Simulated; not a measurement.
Input (wB97X-V/def2-TZVPD):

Input:
```yaml
crystal:
  periodic: [false, false, false]
  atoms:
    - {symbol: C, position_ang: [2.33955794, -0.29050831, -0.55876317]}
    - {symbol: C, position_ang: [1.51301170, -0.32647745, 0.68875268]}
    - {symbol: C, position_ang: [0.19741949, -0.15057652, 0.80097465]}
    - {symbol: C, position_ang: [-0.79532182, 0.14296572, -0.30340847]}
    - {symbol: C, position_ang: [-1.24084597, 1.56205566, -0.17061729]}
    - {symbol: C, position_ang: [-1.97211110, -0.83702720, -0.24794361]}
    - {symbol: H, position_ang: [1.74726527, -0.11268750, -1.45494049]}
    - {symbol: H, position_ang: [3.09597887, 0.49760364, -0.49680931]}
    - {symbol: H, position_ang: [2.88074628, -1.23163438, -0.69253584]}
    - {symbol: H, position_ang: [2.06836717, -0.51775907, 1.60291646]}
    - {symbol: H, position_ang: [-0.24203573, -0.19401703, 1.79387730]}
    - {symbol: H, position_ang: [-0.29126735, 0.02482467, -1.26621689]}
    - {symbol: H, position_ang: [-2.11170319, 1.81088695, 0.42269666]}
    - {symbol: H, position_ang: [-0.58615815, 2.36776866, -0.47348304]}
    - {symbol: H, position_ang: [-2.68908787, -0.62651277, -1.04335971]}
    - {symbol: H, position_ang: [-1.62680146, -1.86645939, -0.35405475]}
    - {symbol: H, position_ang: [-2.49556526, -0.75460517, 0.70794074]}
basis:
  gaussian:
    orbitals: def2-TZVPD
hamiltonian:
  xc: {name: wB97X-V}
magnetization: {spin_polarized: true, initial_magnetization: 1}
output: {forces: true}
```

End of the output:

```
Atom 3 at    -0.795322     0.142966    -0.303408 Å, force    -0.026495    -0.049987    -0.029652 eV/Å
Atom 4 at    -1.240846     1.562056    -0.170617 Å, force    -0.026306    -0.025646    -0.020352 eV/Å
Atom 5 at    -1.972111    -0.837027    -0.247944 Å, force     0.070302     0.074560     0.013651 eV/Å
Atom 6 at     1.747265    -0.112687    -1.454940 Å, force    -0.042294     0.013025    -0.073767 eV/Å
Atom 7 at     3.095979     0.497604    -0.496809 Å, force     0.026330     0.047559     0.017993 eV/Å
Atom 8 at     2.880746    -1.231634    -0.692536 Å, force     0.013733    -0.056561     0.003680 eV/Å
Atom 9 at     2.068367    -0.517759     1.602916 Å, force     0.037037    -0.013365     0.094283 eV/Å
Atom 10 at    -0.242036    -0.194017     1.793877 Å, force    -0.036197    -0.015947     0.122970 eV/Å
Atom 11 at    -0.291267     0.024825    -1.266217 Å, force     0.033383    -0.006339    -0.080161 eV/Å
Atom 12 at    -2.111703     1.810887     0.422697 Å, force    -0.102632     0.017101     0.060854 eV/Å
Atom 13 at    -0.586158     2.367769    -0.473483 Å, force     0.075075     0.083289    -0.035208 eV/Å
Atom 14 at    -2.689088    -0.626513    -1.043360 Å, force    -0.050898     0.019339    -0.062076 eV/Å
Atom 15 at    -1.626801    -1.866459    -0.354055 Å, force     0.034341    -0.084649    -0.009023 eV/Å
Atom 16 at    -2.495565    -0.754605     0.707941 Å, force    -0.039584     0.014116     0.085157 eV/Å
Dipole moment:     0.070751    -0.038820    -0.031848 e Å
```
